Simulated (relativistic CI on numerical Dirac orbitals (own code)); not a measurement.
One change at a time: Lv¹⁰⁸⁺

Base calculation: Dirac-Coulomb-Breit CI, KLI orbitals optimised for each configuration, QED by a radiative potential, unscaled Slater integrals.

Configurations in the expansion (outside the closed core 1s2): 2s²2p⁴, 2s2p⁵, 2p⁶, 2s²2p³3s, 2s²2p³3p, 2s²2p³3d, 2p⁵3s, 2s2p⁴3s, 2p⁵3p, 2s²2p³4s, 2s²2p³4p, 2s²2p²3s², 2p⁵3d, 2s2p⁴3p, 2s²2p³4d, 2s²2p³4f. Levels of other configurations are missing.

Variants: (1) only the first 3 configurations. Shifts of the energy above 2s²2p⁴ ³P2, in eV, for the lowest level and the first level of each name with at least 55 % of one term (blank where a level changes its place among those of its configuration and J or its character, or is not in the variant):

```
        Level     Base  Δ(1)
   2s²2p⁴ ³P2      0.0   0.0
   2s²2p⁴ ¹S0    126.2  +0.7
   2s²2p⁴ ³P1  13635.6  -4.1
   2s²2p⁴ ¹D2  13642.3  -4.2
   2s2p⁵ ³P°2  14340.3  -1.7
   2s2p⁵ ¹P°1  14517.0  -1.1
 2s²2p³3p ³P0  24022.9      
2s²2p³3d ³P°0  24154.0      
   2s²2p⁴ ³P0  27451.3  -5.4
   2s2p⁵ ³P°0  28055.0  -3.8
   2s2p⁵ ³P°1  28092.1  -3.6
      2p⁶ ¹S0  28954.4  -3.7
 2s²2p³4p ³P0  32481.9      
2s²2p³4d ³P°0  32534.6
```

At this charge energies of transitions that change n are usually good to better than 1 %, and those within a shell (Δn = 0) to a few per cent.

Ionisation energy from the two ground configurations alone: base 43211.1 eV.

LS names give the leading component of a level, which can be under half, so a name can repeat, a term be missing and a line seem to break the LS rules.

Of two timed runs behind this, the shorter took 0.14 s of wall time and the longer 2.5 s, on one thread (processor not recorded).
